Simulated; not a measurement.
Input (RI-MP2/def2-TZVPPD):
A basis named .json is the Basis Set Exchange file of that set.

Input:
```yaml
crystal:
  periodic: [false, false, false]
  atoms:
    - {symbol: In, position_ang: [0.94616280, -0.21979114, -0.32751983]}
    - {symbol: Br, position_ang: [-0.75500363, 1.81368730, -1.15238136]}
    - {symbol: Br, position_ang: [-0.56962429, -1.50597971, 1.61090912]}
basis:
  gaussian:
    orbitals: def2-TZVPPD.json
    fitting: {mean_field: def2-universal-jkfit, correlation: def2-TZVPPD-RIFIT.json}
total_charge: -1
magnetization: {spin_polarized: false}
correlation: {method: mp2, electrons: outside_noble_gas}
```

Output:

```
Functional definition: HF
integrals: 0.17 GiB planned
750 factors; integrals over basis functions are off by at most 4.6e-1 eV
550 factors; integrals over basis functions are off by at most 1.2e2 eV
mean field: 0.94 GiB planned
mean field evaluation 1: about -145152.0304 eV, gradient 1.1e1 eV
mean field evaluation 2: about -145152.3740 eV, gradient 4.7e0 eV
mean field evaluation 4: about -145152.4514 eV, gradient 4.6e-1 eV
mean field evaluation 8: about -145152.4539 eV, gradient 1.1e-6 eV
mean field -145152.45385918 eV, -5334.2542914581 hartree, gradient 1.1e-6 eV, S^2 0.000000; 0 other end points of the search recorded, 0 dependent functions left out
37 core orbitals not correlated
reference -145152.45385918 eV, -5334.2542914581 hartree; 9, 9 occupied and 124, 124 virtual orbitals, 550 factors
second order -10.44290246 eV of doubles, -0.00000000 eV of singles
Total energy: -145162.89676165 eV, -5334.6380610451 hartree
```
